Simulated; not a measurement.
Basis sets compared for mer-Ir(salicylaldiminate)3 (C₂₁H₁₈IrN₃O₃). The state is a singlet with charge 0. Geometry PBE-D4/def2-SVP. The program on 4 threads of AMD EPYC 7R13 on a shared host and a share (37 GiB) of an NVIDIA H100 80GB HBM3; times are rough, and most runs start from earlier orbitals.

Cartesian coordinates in Å:
```
C -1.2694 2.5144 -1.2844
C -1.1160 3.5340 -2.2767
C -2.0506 4.5472 -2.4369
C -3.2041 4.6123 -1.6151
C -3.3833 3.6420 -0.6414
C -2.4488 2.5807 -0.4395
C -2.7562 1.6383 0.5988
C 2.6616 -0.1454 -0.3729
C 3.7662 -0.7075 -1.0902
C 5.0784 -0.3638 -0.7997
C 5.3799 0.5648 0.2288
C 4.3344 1.1254 0.9461
C 2.9695 0.8000 0.6828
C 1.9814 1.4388 1.5002
C -0.5547 -2.6632 1.2589
C -0.3628 -3.5942 2.3279
C -0.7455 -4.9242 2.2196
C -1.3458 -5.4150 1.0337
C -1.5452 -4.5383 -0.0222
C -1.1710 -3.1630 0.0458
C -1.4347 -2.3637 -1.1185
Ir -0.2906 0.0827 0.1244
N -2.0272 0.6041 0.9435
N 0.6834 1.2724 1.4368
N -1.1891 -1.0869 -1.2479
O -0.3342 1.6015 -1.2300
O 1.4673 -0.5246 -0.7302
O -0.1623 -1.4324 1.4763
H -0.2171 3.4745 -2.9072
H -1.8902 5.3108 -3.2145
H -3.9414 5.4169 -1.7478
H -4.2730 3.6737 0.0088
H -3.6985 1.8078 1.1542
H -2.3964 0.0236 1.7092
H 3.5218 -1.4253 -1.8864
H 5.8966 -0.8206 -1.3791
H 6.4223 0.8330 0.4529
H 4.5452 1.8480 1.7517
H 2.3664 2.1415 2.2643
H 0.1423 1.8236 2.1133
H 0.1094 -3.2050 3.2416
H -0.5750 -5.6053 3.0684
H -1.6437 -6.4700 0.9513
H -2.0068 -4.8988 -0.9562
H -1.8881 -2.8923 -1.9791
H -1.4042 -0.6730 -2.1638
```

In the def2 sets Ir takes a core potential; there is no spin–orbit coupling. Single mean-field runs in def2-SVP, def2-TZVP are fitted with def2-universal-jkfit. The restricted singlet is unstable towards broken spin symmetry in Hartree–Fock (as tested in another run); at PBE-D4/def2-SVP, PBE-D4/def2-TZVP, PBE0-D4/def2-SVP, PBE0-D4/def2-TZVP this wasn't settled. No other spin state of charge 0 was run.

Binding counts from free atoms (C triplet, Ir quartet, N quartet, O triplet, H doublet) in the same basis, without a counterpoise term.

```tsv
level	functions	energy (Eh)	HOMO (eV)	LUMO (eV)	binding per atom (eV)	wall time
PBE-D4/def2-SVP	500	-1303.3397	-4.28	-2.44	5.43	6.5 s
PBE0-D4/def2-SVP	500	-1303.3123	-5.31	-1.70	5.26	6 s
```

Q: Estimate the rows for PBE-D4/def2-TZVP (with forces), PBE0-D4/def2-TZVP.

A: 
| level | functions | energy (Eh) | HOMO (eV) | LUMO (eV) | binding per atom (eV) | wall time |
| --- | --- | --- | --- | --- | --- | --- |
| PBE-D4/def2-TZVP (with forces) | 985 | -1304.6406 | -4.34 | -2.53 | 5.34 | 10 s |
| PBE0-D4/def2-TZVP | 985 | -1304.6066 | -5.34 | -1.76 | 5.18 | 9 s |
